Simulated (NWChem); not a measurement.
```csv
,SMILES,formula,geometry optimised at
A,[F][Ge][Cl],"GeClF, singlet",PBE-D3(BJ)/def2-SVP
B,N[SiH3],SiNH5,B3LYP/6-31G* (spherical d)
C,C=C(C)C(=O)OC(C)C,C7H12O2,PBE0/def2-SVP
D,B[SeH],BH3Se,PBE-D3(BJ)/def2-SVP
```

Q: Rank by dipole moment, lowest first, as NWChem gives it at PBE0/6-31G*. Flexible species stand in one conformer each, which need not be the lowest.

A: D (0.77 D), B (1.46 D), C (1.74 D), A (2.41 D)
